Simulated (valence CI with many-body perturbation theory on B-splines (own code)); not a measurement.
**Pa52+: E2, M1 decay**

Computed by valence CI with perturbative core correlation (CI+MBPT): three valence electrons over a frozen Dirac-Fock core [Kr], radial functions for each j: 9 s, 9 p, 10 d, 8 f, 5 g, 3 h, 1 i, with the one-electron correlation potential Σ1, the two-electron term Σ2, the three-electron term Σ3, Breit, model QED; selected CI, second order for the rest (own B-spline code, finite nucleus).

The last digits are not significant, and no measured levels were compared; by estimate large intervals hold to a few tenths of a per cent, small ones and those within an open d or f shell to about a per cent. The list stops below the first excitations out of the core. Only levels of the ground parity were solved; by the run's estimate the other parity begins above the list, which can be wrong where configurations are misplaced.

Lines 1 to 50 of 50 in falling wavelength, among levels below 1445000 cm⁻¹, chosen from the decays that carry over 1 % of a level's rate. Wavelengths and rates use the calculated energies. Electric multipoles are in the length gauge, E1 and E2 with the static RPA response of the core. S is in atomic units (e²a₀⁴ for E2 and M2, e²a₀⁶ for E3), for M1 in squared Bohr magnetons. Weak lines are less certain than strong ones. Lines between different terms over intervals too small for the method are left out, as are lines whose strength nearly cancels. The highest levels of a list are the least certain.

Levels are named by their leading jj configuration (3d3/2^4 stands for four electrons in 3d with j = 3/2), which in mixed levels can hold well under half, so a name can repeat and another be missing. Letters in brackets count levels of one name in rising energy.

| λ vac (nm) | Upper | Lower | Type | A (s⁻¹) | S (a.u.) |
| --- | --- | --- | --- | --- | --- |
| 224.3 | (4d3/2^2 4d5/2) J=9/2 | (4d3/2^2 4d5/2) J=5/2 [a] | E2 | 2.04e-04 | 1.03e-04 |
| 219.8 | (4d3/2^2 4d5/2) J=7/2 | (4d3/2^2 4d5/2) J=5/2 [a] | M1 | 9.80e+02 | 3.09e+00 |
| 81.25 | (4d3/2^2 4d5/2) J=5/2 [b] | (4d3/2^2 4d5/2) J=3/2 | M1 | 3.92e+03 | 4.68e-01 |
| 68.34 | (4d3/2^2 4d5/2) J=5/2 [b] | (4d3/2^2 4d5/2) J=5/2 [a] | M1 | 1.53e+03 | 1.08e-01 |
| 29.23 | (4d5/2^3) J=3/2 | (4d3/2 4d5/2^2) J=3/2 [b] | M1 | 9.66e+04 | 3.58e-01 |
| 29.20 | (4d3/2 4d5/2^2) J=3/2 [a] | (4d3/2^2 4d5/2) J=5/2 [b] | M1 | 7.68e+04 | 2.84e-01 |
| 27.98 | (4d3/2 4d5/2^2) J=5/2 [a] | (4d3/2^2 4d5/2) J=5/2 [b] | M1 | 3.85e+05 | 1.88e+00 |
| 26.00 | (4d5/2^3) J=5/2 | (4d3/2 4d5/2^2) J=3/2 [b] | M1 | 2.15e+05 | 8.40e-01 |
| 25.01 | (4d3/2 4d5/2^2) J=5/2 [b] | (4d3/2^2 4d5/2) J=5/2 [b] | M1 | 4.83e+05 | 1.68e+00 |
| 25.01 | (4d3/2 4d5/2^2) J=7/2 [b] | (4d3/2^2 4d5/2) J=5/2 [b] | M1 | 1.30e+05 | 6.03e-01 |
| 24.79 | (4d3/2 4d5/2^2) J=7/2 [a] | (4d3/2^2 4d5/2) J=7/2 | M1 | 5.10e+05 | 2.30e+00 |
| 24.48 | (4d5/2^3) J=9/2 | (4d3/2 4d5/2^2) J=11/2 | M1 | 1.12e+05 | 6.10e-01 |
| 24.29 | (4d3/2^2 4d5/2) J=5/2 [a] | (4d3/2^3) J=3/2 | M1 | 1.55e+06 | 4.94e+00 |
| 23.48 | (4d3/2 4d5/2^2) J=9/2 | (4d3/2^2 4d5/2) J=7/2 | M1 | 5.72e+05 | 2.74e+00 |
| 23.43 | (4d3/2 4d5/2^2) J=9/2 | (4d3/2^2 4d5/2) J=9/2 | M1 | 1.00e+06 | 4.77e+00 |
| 23.39 | (4d5/2^3) J=3/2 | (4d3/2 4d5/2^2) J=5/2 [b] | M1 | 1.05e+05 | 2.00e-01 |
| 22.99 | (4d3/2^2 4d5/2) J=3/2 | (4d3/2^3) J=3/2 | M1 | 1.21e+06 | 2.18e+00 |
| 22.63 | (4d3/2 4d5/2^2) J=3/2 [a] | (4d3/2^2 4d5/2) J=1/2 | M1 | 3.14e+05 | 5.40e-01 |
| 22.30 | (4d5/2^3) J=9/2 | (4d3/2 4d5/2^2) J=9/2 | M1 | 1.21e+06 | 4.96e+00 |
| 22.28 | (4d3/2 4d5/2^2) J=7/2 [a] | (4d3/2^2 4d5/2) J=5/2 [a] | M1 | 2.15e+06 | 7.06e+00 |
| 21.98 | (4d3/2 4d5/2^2) J=1/2 | (4d3/2^2 4d5/2) J=1/2 | M1 | 1.86e+06 | 1.47e+00 |
| 21.87 | (4d3/2^2 4d5/2) J=7/2 | (4d3/2^3) J=3/2 | E2 | 1.21e+03 | 4.34e-03 |
| 21.82 | (4d3/2 4d5/2^2) J=5/2 [a] | (4d3/2^2 4d5/2) J=7/2 | M1 | 6.32e+04 | 1.46e-01 |
| 21.80 | (4d3/2^2 4d5/2) J=1/2 | (4d3/2^3) J=3/2 | M1 | 4.49e+05 | 3.45e-01 |
| 21.48 | (4d3/2 4d5/2^2) J=3/2 [a] | (4d3/2^2 4d5/2) J=3/2 | M1 | 1.80e+06 | 2.65e+00 |
| 21.42 | (4d3/2 4d5/2^2) J=11/2 | (4d3/2^2 4d5/2) J=9/2 | M1 | 6.06e+05 | 2.65e+00 |
| 21.28 | (4d5/2^3) J=3/2 | (4d3/2 4d5/2^2) J=5/2 [a] | M1 | 1.01e+06 | 1.45e+00 |
| 21.27 | (4d5/2^3) J=5/2 | (4d3/2 4d5/2^2) J=7/2 [b] | M1 | 3.39e+05 | 7.27e-01 |
| 21.27 | (4d5/2^3) J=5/2 | (4d3/2 4d5/2^2) J=5/2 [b] | M1 | 5.44e+05 | 1.16e+00 |
| 21.23 | (4d5/2^3) J=9/2 | (4d3/2 4d5/2^2) J=7/2 [a] | M1 | 1.70e+06 | 6.02e+00 |
| 21.19 | (4d5/2^3) J=3/2 | (4d3/2 4d5/2^2) J=1/2 | M1 | 7.74e+05 | 1.09e+00 |
| 20.89 | (4d3/2 4d5/2^2) J=1/2 | (4d3/2^2 4d5/2) J=3/2 | M1 | 1.22e+05 | 8.23e-02 |
| 20.81 | (4d3/2 4d5/2^2) J=5/2 [a] | (4d3/2^2 4d5/2) J=3/2 | M1 | 1.06e+06 | 2.12e+00 |
| 20.62 | (4d5/2^3) J=3/2 | (4d3/2 4d5/2^2) J=3/2 [a] | M1 | 1.17e+06 | 1.52e+00 |
| 20.60 | (4d3/2 4d5/2^2) J=3/2 [b] | (4d3/2^2 4d5/2) J=5/2 [b] | M1 | 9.51e+05 | 1.23e+00 |
| 20.46 | (4d3/2 4d5/2^2) J=3/2 [a] | (4d3/2^2 4d5/2) J=5/2 [a] | M1 | 7.72e+05 | 9.81e-01 |
| 19.97 | (4d3/2 4d5/2^2) J=5/2 [b] | (4d3/2^2 4d5/2) J=7/2 | M1 | 4.57e+05 | 8.10e-01 |
| 19.97 | (4d3/2 4d5/2^2) J=7/2 [b] | (4d3/2^2 4d5/2) J=7/2 | M1 | 3.29e+05 | 7.78e-01 |
| 19.94 | (4d3/2 4d5/2^2) J=7/2 [b] | (4d3/2^2 4d5/2) J=9/2 | M1 | 2.58e+05 | 6.06e-01 |
| 19.85 | (4d3/2 4d5/2^2) J=5/2 [a] | (4d3/2^2 4d5/2) J=5/2 [a] | M1 | 1.76e+05 | 3.06e-01 |
| 19.51 | (4d5/2^3) J=5/2 | (4d3/2 4d5/2^2) J=5/2 [a] | M1 | 9.16e+05 | 1.51e+00 |
| 18.96 | (4d5/2^3) J=5/2 | (4d3/2 4d5/2^2) J=3/2 [a] | M1 | 1.04e+06 | 1.57e+00 |
| 18.31 | (4d3/2 4d5/2^2) J=5/2 [b] | (4d3/2^2 4d5/2) J=5/2 [a] | M1 | 3.81e+04 | 5.20e-02 |
| 18.31 | (4d3/2 4d5/2^2) J=7/2 [b] | (4d3/2^2 4d5/2) J=5/2 [a] | M1 | 4.76e+04 | 8.66e-02 |
| 17.92 | (4d3/2^2 4d5/2) J=5/2 [b] | (4d3/2^3) J=3/2 | M1 | 1.11e+05 | 1.41e-01 |
| 17.92 | (4d3/2^2 4d5/2) J=5/2 [b] | (4d3/2^3) J=3/2 | E2 | 1.71e+03 | 1.69e-03 |
| 17.62 | (4d5/2^3) J=5/2 | (4d3/2 4d5/2^2) J=7/2 [a] | M1 | 5.39e+05 | 6.56e-01 |
| 17.10 | (4d3/2 4d5/2^2) J=3/2 [b] | (4d3/2^2 4d5/2) J=1/2 | M1 | 2.05e+04 | 1.52e-02 |
| 16.44 | (4d3/2 4d5/2^2) J=3/2 [b] | (4d3/2^2 4d5/2) J=3/2 | M1 | 1.33e+05 | 8.73e-02 |
| 15.83 | (4d3/2 4d5/2^2) J=3/2 [b] | (4d3/2^2 4d5/2) J=5/2 [a] | M1 | 2.47e+05 | 1.45e-01 |

Time and hardware: the run behind this took 51 s of wall time on one thread of Arm Neoverse V2. The host was shared, so the time is rough.
